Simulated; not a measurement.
Molecular dynamics of CH6O2Sn

Input:

```yaml
crystal:
  periodic: [false, false, false]
  atoms:
    - { symbol: Sn, position_ang: [-0.27761, 0.157662, 0.611573] }
    - { symbol: H, position_ang: [1.110563, -0.173238, 1.664623] }
    - { symbol: O, position_ang: [1.869565, -0.02402, 0.282244] }
    - { symbol: H, position_ang: [2.141811, -0.905103, -0.027723] }
    - { symbol: C, position_ang: [-0.932742, 1.776227, -0.673683] }
    - { symbol: H, position_ang: [-1.549124, 1.338332, -1.471462] }
    - { symbol: H, position_ang: [-1.508823, 2.524219, -0.112003] }
    - { symbol: H, position_ang: [-0.027893, 2.238054, -1.095708] }
    - { symbol: O, position_ang: [-1.109516, -1.399206, -0.350718] }
    - { symbol: H, position_ang: [-1.051732, -2.224125, 0.150857] }
basis:
  gaussian: { orbitals: def2-SVP }
hamiltonian:
  xc: b3lyp
md:
  timestep: 0.5
  n_steps: 200
  ensemble: nve
  temperature: 100.0
  initial_velocities: maxwell_boltzmann
  seed: 11220
```

Launched with:

```bash
$ dft run input.yaml --threads 2 --pin off --max-ram 3072MiB --backend cpu --events-out ev --progress --plain --runs-dir out
```

It starts at the highest image of a converged band. Of that band: Neighbouring images differ by up to 1.6 eV, so the band resolves the path poorly. A vibrational analysis at the climbing image gives one clearly imaginary mode, 1198i cm⁻¹: a first-order saddle point.

Output, in part (one step line in 3, the closing report, with atoms numbered from 0):

```
md step     0: t =     0.00 fs  T =   100.0 K  F+E_penalty+E_count = -11056.78147888 eV  E_kin = 0.103408 eV  conserved = -11056.67807089 eV  (28 SCF iters)
md step     3: t =     1.50 fs  T =    95.4 K  F+E_penalty+E_count = -11056.77665607 eV  E_kin = 0.098682 eV  conserved = -11056.67797362 eV  (26 SCF iters)
md step     6: t =     3.00 fs  T =    91.2 K  F+E_penalty+E_count = -11056.77222419 eV  E_kin = 0.094270 eV  conserved = -11056.67795430 eV  (26 SCF iters)
md step     9: t =     4.50 fs  T =    90.2 K  F+E_penalty+E_count = -11056.77132738 eV  E_kin = 0.093322 eV  conserved = -11056.67800549 eV  (26 SCF iters)
md step    12: t =     6.00 fs  T =    88.9 K  F+E_penalty+E_count = -11056.76979494 eV  E_kin = 0.091881 eV  conserved = -11056.67791416 eV  (26 SCF iters)
md step    15: t =     7.50 fs  T =    96.5 K  F+E_penalty+E_count = -11056.77766793 eV  E_kin = 0.099776 eV  conserved = -11056.67789210 eV  (27 SCF iters)
md step    18: t =     9.00 fs  T =   116.8 K  F+E_penalty+E_count = -11056.79865083 eV  E_kin = 0.120742 eV  conserved = -11056.67790872 eV  (27 SCF iters)
md step    21: t =    10.50 fs  T =   150.2 K  F+E_penalty+E_count = -11056.83307196 eV  E_kin = 0.155268 eV  conserved = -11056.67780444 eV  (30 SCF iters)
md step    24: t =    12.00 fs  T =   208.6 K  F+E_penalty+E_count = -11056.89347470 eV  E_kin = 0.215703 eV  conserved = -11056.67777123 eV  (34 SCF iters)
md step    27: t =    13.50 fs  T =   299.6 K  F+E_penalty+E_count = -11056.98749229 eV  E_kin = 0.309787 eV  conserved = -11056.67770545 eV  (33 SCF iters)
md step    30: t =    15.00 fs  T =   434.1 K  F+E_penalty+E_count = -11057.12651498 eV  E_kin = 0.448888 eV  conserved = -11056.67762702 eV  (33 SCF iters)
md step    33: t =    16.50 fs  T =   623.1 K  F+E_penalty+E_count = -11057.32216915 eV  E_kin = 0.644371 eV  conserved = -11056.67779773 eV  (33 SCF iters)
md step    36: t =    18.00 fs  T =   851.8 K  F+E_penalty+E_count = -11057.55889173 eV  E_kin = 0.880799 eV  conserved = -11056.67809236 eV  (32 SCF iters)
md step    39: t =    19.50 fs  T =  1090.4 K  F+E_penalty+E_count = -11057.80595687 eV  E_kin = 1.127510 eV  conserved = -11056.67844655 eV  (31 SCF iters)
md step    42: t =    21.00 fs  T =  1300.8 K  F+E_penalty+E_count = -11058.02405372 eV  E_kin = 1.345169 eV  conserved = -11056.67888429 eV  (31 SCF iters)
md step    45: t =    22.50 fs  T =  1439.5 K  F+E_penalty+E_count = -11058.16759267 eV  E_kin = 1.488607 eV  conserved = -11056.67898527 eV  (31 SCF iters)
md step    48: t =    24.00 fs  T =  1498.6 K  F+E_penalty+E_count = -11058.22848052 eV  E_kin = 1.549637 eV  conserved = -11056.67884302 eV  (32 SCF iters)
md step    51: t =    25.50 fs  T =  1497.2 K  F+E_penalty+E_count = -11058.22696787 eV  E_kin = 1.548198 eV  conserved = -11056.67876979 eV  (32 SCF iters)
md step    54: t =    27.00 fs  T =  1449.5 K  F+E_penalty+E_count = -11058.17746320 eV  E_kin = 1.498869 eV  conserved = -11056.67859449 eV  (31 SCF iters)
md step    57: t =    28.50 fs  T =  1378.1 K  F+E_penalty+E_count = -11058.10346190 eV  E_kin = 1.425046 eV  conserved = -11056.67841585 eV  (32 SCF iters)
md step    60: t =    30.00 fs  T =  1303.0 K  F+E_penalty+E_count = -11058.02587146 eV  E_kin = 1.347406 eV  conserved = -11056.67846501 eV  (32 SCF iters)
md step    63: t =    31.50 fs  T =  1219.7 K  F+E_penalty+E_count = -11057.93979272 eV  E_kin = 1.261311 eV  conserved = -11056.67848152 eV  (33 SCF iters)
md step    66: t =    33.00 fs  T =  1122.9 K  F+E_penalty+E_count = -11057.83964685 eV  E_kin = 1.161121 eV  conserved = -11056.67852590 eV  (33 SCF iters)
md step    69: t =    34.50 fs  T =  1002.6 K  F+E_penalty+E_count = -11057.71542719 eV  E_kin = 1.036743 eV  conserved = -11056.67868421 eV  (33 SCF iters)
md step    72: t =    36.00 fs  T =   839.3 K  F+E_penalty+E_count = -11057.54658565 eV  E_kin = 0.867931 eV  conserved = -11056.67865480 eV  (33 SCF iters)
md step    75: t =    37.50 fs  T =   635.4 K  F+E_penalty+E_count = -11057.33543924 eV  E_kin = 0.657013 eV  conserved = -11056.67842643 eV  (33 SCF iters)
md step    78: t =    39.00 fs  T =   420.8 K  F+E_penalty+E_count = -11057.11320821 eV  E_kin = 0.435183 eV  conserved = -11056.67802553 eV  (33 SCF iters)
md step    81: t =    40.50 fs  T =   250.3 K  F+E_penalty+E_count = -11056.93639716 eV  E_kin = 0.258867 eV  conserved = -11056.67752974 eV  (33 SCF iters)
md step    84: t =    42.00 fs  T =   184.8 K  F+E_penalty+E_count = -11056.86857726 eV  E_kin = 0.191088 eV  conserved = -11056.67748942 eV  (32 SCF iters)
md step    87: t =    43.50 fs  T =   230.6 K  F+E_penalty+E_count = -11056.91634339 eV  E_kin = 0.238487 eV  conserved = -11056.67785637 eV  (33 SCF iters)
md step    90: t =    45.00 fs  T =   343.9 K  F+E_penalty+E_count = -11057.03374819 eV  E_kin = 0.355625 eV  conserved = -11056.67812338 eV  (33 SCF iters)
md step    93: t =    46.50 fs  T =   486.0 K  F+E_penalty+E_count = -11057.18088596 eV  E_kin = 0.502557 eV  conserved = -11056.67832892 eV  (32 SCF iters)
md step    96: t =    48.00 fs  T =   629.8 K  F+E_penalty+E_count = -11057.32968715 eV  E_kin = 0.651297 eV  conserved = -11056.67838986 eV  (32 SCF iters)
md step    99: t =    49.50 fs  T =   769.2 K  F+E_penalty+E_count = -11057.47369360 eV  E_kin = 0.795449 eV  conserved = -11056.67824492 eV  (32 SCF iters)
md step   102: t =    51.00 fs  T =   920.7 K  F+E_penalty+E_count = -11057.63031730 eV  E_kin = 0.952068 eV  conserved = -11056.67824959 eV  (32 SCF iters)
md step   105: t =    52.50 fs  T =  1085.9 K  F+E_penalty+E_count = -11057.80121943 eV  E_kin = 1.122876 eV  conserved = -11056.67834358 eV  (32 SCF iters)
md step   108: t =    54.00 fs  T =  1254.9 K  F+E_penalty+E_count = -11057.97604291 eV  E_kin = 1.297669 eV  conserved = -11056.67837401 eV  (31 SCF iters)
md step   111: t =    55.50 fs  T =  1420.1 K  F+E_penalty+E_count = -11058.14709940 eV  E_kin = 1.468525 eV  conserved = -11056.67857418 eV  (31 SCF iters)
md step   114: t =    57.00 fs  T =  1556.7 K  F+E_penalty+E_count = -11058.28849600 eV  E_kin = 1.609738 eV  conserved = -11056.67875817 eV  (28 SCF iters)
md step   117: t =    58.50 fs  T =  1639.8 K  F+E_penalty+E_count = -11058.37445340 eV  E_kin = 1.695637 eV  conserved = -11056.67881597 eV  (31 SCF iters)
md step   120: t =    60.00 fs  T =  1656.4 K  F+E_penalty+E_count = -11058.39179155 eV  E_kin = 1.712884 eV  conserved = -11056.67890751 eV  (31 SCF iters)
md step   123: t =    61.50 fs  T =  1592.5 K  F+E_penalty+E_count = -11058.32567612 eV  E_kin = 1.646803 eV  conserved = -11056.67887298 eV  (30 SCF iters)
md step   126: t =    63.00 fs  T =  1449.1 K  F+E_penalty+E_count = -11058.17719697 eV  E_kin = 1.498499 eV  conserved = -11056.67869795 eV  (30 SCF iters)
md step   129: t =    64.50 fs  T =  1245.2 K  F+E_penalty+E_count = -11057.96620908 eV  E_kin = 1.287652 eV  conserved = -11056.67855724 eV  (30 SCF iters)
md step   132: t =    66.00 fs  T =  1002.0 K  F+E_penalty+E_count = -11057.71441073 eV  E_kin = 1.036123 eV  conserved = -11056.67828738 eV  (33 SCF iters)
md step   135: t =    67.50 fs  T =   753.8 K  F+E_penalty+E_count = -11057.45752656 eV  E_kin = 0.779517 eV  conserved = -11056.67801006 eV  (32 SCF iters)
md step   138: t =    69.00 fs  T =   534.5 K  F+E_penalty+E_count = -11057.23066060 eV  E_kin = 0.552762 eV  conserved = -11056.67789814 eV  (33 SCF iters)
md step   141: t =    70.50 fs  T =   359.4 K  F+E_penalty+E_count = -11057.04947210 eV  E_kin = 0.371685 eV  conserved = -11056.67778693 eV  (33 SCF iters)
md step   144: t =    72.00 fs  T =   240.1 K  F+E_penalty+E_count = -11056.92608999 eV  E_kin = 0.248319 eV  conserved = -11056.67777068 eV  (33 SCF iters)
md step   147: t =    73.50 fs  T =   176.6 K  F+E_penalty+E_count = -11056.86054217 eV  E_kin = 0.182648 eV  conserved = -11056.67789377 eV  (33 SCF iters)
md step   150: t =    75.00 fs  T =   156.5 K  F+E_penalty+E_count = -11056.83970139 eV  E_kin = 0.161870 eV  conserved = -11056.67783117 eV  (33 SCF iters)
md step   153: t =    76.50 fs  T =   187.0 K  F+E_penalty+E_count = -11056.87111956 eV  E_kin = 0.193403 eV  conserved = -11056.67771705 eV  (34 SCF iters)
md step   156: t =    78.00 fs  T =   281.9 K  F+E_penalty+E_count = -11056.96923928 eV  E_kin = 0.291499 eV  conserved = -11056.67773995 eV  (33 SCF iters)
md step   159: t =    79.50 fs  T =   440.0 K  F+E_penalty+E_count = -11057.13277712 eV  E_kin = 0.454964 eV  conserved = -11056.67781338 eV  (33 SCF iters)
md step   162: t =    81.00 fs  T =   650.4 K  F+E_penalty+E_count = -11057.35069160 eV  E_kin = 0.672607 eV  conserved = -11056.67808508 eV  (33 SCF iters)
md step   165: t =    82.50 fs  T =   880.8 K  F+E_penalty+E_count = -11057.58932251 eV  E_kin = 0.910851 eV  conserved = -11056.67847188 eV  (33 SCF iters)
md step   168: t =    84.00 fs  T =  1089.1 K  F+E_penalty+E_count = -11057.80480786 eV  E_kin = 1.126171 eV  conserved = -11056.67863708 eV  (31 SCF iters)
md step   171: t =    85.50 fs  T =  1257.5 K  F+E_penalty+E_count = -11057.97910455 eV  E_kin = 1.300392 eV  conserved = -11056.67871284 eV  (31 SCF iters)
md step   174: t =    87.00 fs  T =  1380.8 K  F+E_penalty+E_count = -11058.10661603 eV  E_kin = 1.427826 eV  conserved = -11056.67879047 eV  (31 SCF iters)
md step   177: t =    88.50 fs  T =  1454.3 K  F+E_penalty+E_count = -11058.18264227 eV  E_kin = 1.503904 eV  conserved = -11056.67873792 eV  (33 SCF iters)
md step   180: t =    90.00 fs  T =  1485.7 K  F+E_penalty+E_count = -11058.21504514 eV  E_kin = 1.536366 eV  conserved = -11056.67867932 eV  (33 SCF iters)
md step   183: t =    91.50 fs  T =  1484.1 K  F+E_penalty+E_count = -11058.21328939 eV  E_kin = 1.534692 eV  conserved = -11056.67859724 eV  (32 SCF iters)
md step   186: t =    93.00 fs  T =  1460.5 K  F+E_penalty+E_count = -11058.18877907 eV  E_kin = 1.510285 eV  conserved = -11056.67849394 eV  (32 SCF iters)
md step   189: t =    94.50 fs  T =  1424.4 K  F+E_penalty+E_count = -11058.15149851 eV  E_kin = 1.472941 eV  conserved = -11056.67855746 eV  (28 SCF iters)
md step   192: t =    96.00 fs  T =  1364.8 K  F+E_penalty+E_count = -11058.08997833 eV  E_kin = 1.411335 eV  conserved = -11056.67864364 eV  (32 SCF iters)
md step   195: t =    97.50 fs  T =  1265.2 K  F+E_penalty+E_count = -11057.98694258 eV  E_kin = 1.308285 eV  conserved = -11056.67865715 eV  (32 SCF iters)
md step   198: t =    99.00 fs  T =  1116.1 K  F+E_penalty+E_count = -11057.83279273 eV  E_kin = 1.154109 eV  conserved = -11056.67868407 eV  (31 SCF iters)
md step   200: t =   100.00 fs  T =   986.3 K  F+E_penalty+E_count = -11057.69851441 eV  E_kin = 1.019922 eV  conserved = -11056.67859240 eV  (29 SCF iters)
Total energy: -11057.69876764 eV, -406.3629345334 hartree
Atom 0 at    -0.234468     0.162552     0.580240 Å, force    -2.947096     0.417777    -0.307795 eV/Å
Atom 1 at    -1.384085     0.411114     1.859834 Å, force     0.796212    -0.131095     0.639029 eV/Å
Atom 2 at     1.617214    -0.119409     0.205019 Å, force     2.201870    -0.330418     0.219701 eV/Å
Atom 3 at     1.627094    -0.295492    -0.747296 Å, force     0.246287    -0.078143    -0.046299 eV/Å
Atom 4 at    -0.853873     1.899306    -0.541511 Å, force    -0.946690    -0.092603    -0.061073 eV/Å
Atom 5 at    -0.414074     2.141357    -1.521180 Å, force     0.096675    -0.084343     0.171714 eV/Å
Atom 6 at    -1.906070     1.576264    -0.680710 Å, force     0.043692     0.234820    -0.366702 eV/Å
Atom 7 at    -0.943697     2.796964     0.099816 Å, force     0.411908    -0.173571    -0.059011 eV/Å
Atom 8 at    -1.024576    -1.536494    -0.167436 Å, force     0.054664     0.026182    -0.037414 eV/Å
Atom 9 at    -1.227693    -2.181513     0.529910 Å, force     0.042478     0.211394    -0.152150 eV/Å
Dipole moment:    -0.112241     0.170883     0.199939 e Å
```

All steps were run. The conserved energy stayed within 0.093 meV per atom of its start (net change -0.052 meV per atom), so the integration is sound. The kinetic energy rose, since the run started high on the potential surface and went downhill. A run of 0.1 ps of so small a system gives no equilibrium averages. The orbitals stay closed-shell, which can raise the energy where a bond breaks towards radicals; this wasn't checked here.

Between its relaxed ends the band would form H2–O3 and break Sn1–H2. These pairs go: H2–O3 1.58 → 3.47 Å, Sn1–H2 1.77 → 1.74 Å. In the last frame they stand as before the step (other bonds may differ from the relaxed reactants and products). It ends as one piece, CH6O2Sn. Pairs count as bonded within 1.25 times the sum of covalent radii (0.12 Å more for H–H).

Last frame:

```xyz
10
Properties=species:S:1:pos:R:3
Sn -0.234 0.163 0.580
H -1.384 0.411 1.860
O 1.617 -0.119 0.205
H 1.627 -0.295 -0.747
C -0.854 1.899 -0.541
H -0.414 2.141 -1.521
H -1.906 1.576 -0.681
H -0.944 2.797 0.100
O -1.025 -1.536 -0.167
H -1.228 -2.182 0.530
```

Time of the run: 9.4 min on 2 threads of Arm Neoverse V1, on a shared host, peak memory 0.21 GiB.
